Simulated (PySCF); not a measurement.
# What settings do to a single point of [OsO2(OH)3]+

The sound run of [OsO2(OH)3]+ (singlet; a saddle point, relaxed within its symmetry) uses PySCF 2.14.0, RKS B3LYP, Os def2-SVP with ECP60, O def2-SVP, H def2-SVP; non-relativistic Hamiltonian with scalar-relativistic core potentials where named; density fitting; no spin-orbit coupling, grid (50, 194), threshold 1e-8 Eh and 55 cycles, at the relaxed geometry:

```xyz
9

Os    0.0000    0.0000    0.2029
O     0.0000    0.0000    1.9251
O     0.0000    0.0000   -1.5430
O     1.8485   -0.1340    0.2290
H     2.2744   -0.1648   -0.6571
O    -0.8082    1.6679    0.2290
H    -0.9945    2.0522   -0.6571
O    -1.0404   -1.5339    0.2290
H    -1.2800   -1.8873   -0.6571
```

There Os1 has a Mulliken charge of 1.33 e and the dipole about the centre of mass is 4.06 D. Each run below changes one thing and starts from free metal ions and neutral atoms unless it says otherwise; with 55 cycles, smearing, a level shift and second-order steps follow where DIIS fails, and their cycles count. Energy shifts count from the sound run.

```tsv
change	outcome	cycles	energy shift (eV)	largest force component (eV/Å)	charge on Os1 (e)	dipole about the centre of mass (D)
all coordinates × 0.94	converged	11	1.85	8.35	1.34	3.79
start from a density of up to 30 smeared cycles (not counted)	converged	8	0.0000	0.01	1.33	4.07
cycle limit 3	not converged	3	–	–	–	–
```

(1) One further run converged with energy shift (eV) 0.0047, largest force component (eV/Å) 0.03, charge on Os1 (e) 1.33, dipole about the centre of mass (D) 4.06. Which change was it?
A. threshold 1e-05
B. spin (2S) set to 8, limit 73 cycles
C. grid (40, 110)

(2) And the other changes listed?

Unsound on purpose, so not properties of the compound: spin (2S) set to 8, limit 73 cycles.

Forces carry noise of the integration grid, about 0.01 to 0.03 eV/Å.

Answers

(1) C.

(2) 
```json
{"change": "spin (2S) set to 8, limit 73 cycles", "outcome": "converged", "cycles": "26", "energy shift (eV)": "12.81", "largest force component (eV/Å)": "9.31", "charge on Os1 (e)": "0.82", "dipole about the centre of mass (D)": "4.05"}
{"change": "threshold 1e-05", "outcome": "converged", "cycles": "9", "energy shift (eV)": "0.0001", "largest force component (eV/Å)": "0.04", "charge on Os1 (e)": "1.33", "dipole about the centre of mass (D)": "4.03"}
```

Run times: 8 timed runs behind this (inputs of 9 atoms; 1 unconverged or failed) lasted 1.1 to 60 s of wall time each (median 4.8 s), on 2 threads of Arm Neoverse V2. The hosts were shared with other jobs.
